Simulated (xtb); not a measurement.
O₂Zr, triplet, from a rough starting geometry (GFN-xTB shapes and energies of metal compounds can be far from the true ones) (the multiplicity is a formal guess).

Here is a job for xtb.
```
$ xtb mol.xyz --gfn 2 --uhf 2 --opt vtight --json

# file mol.xyz
3

Zr     0.01122022    -0.00747082    -0.04294345
O      1.41587332     0.27437981    -1.16812804
O     -1.30853011    -0.23419736     1.10817236
```

Question: Give the dipole moment at the level xtb with GFN2-xTB.

Answer: 5.39 D

Question: What total energy at the end of the optimisation does GFN2-xTB give?

Answer: -9.5201 Eh
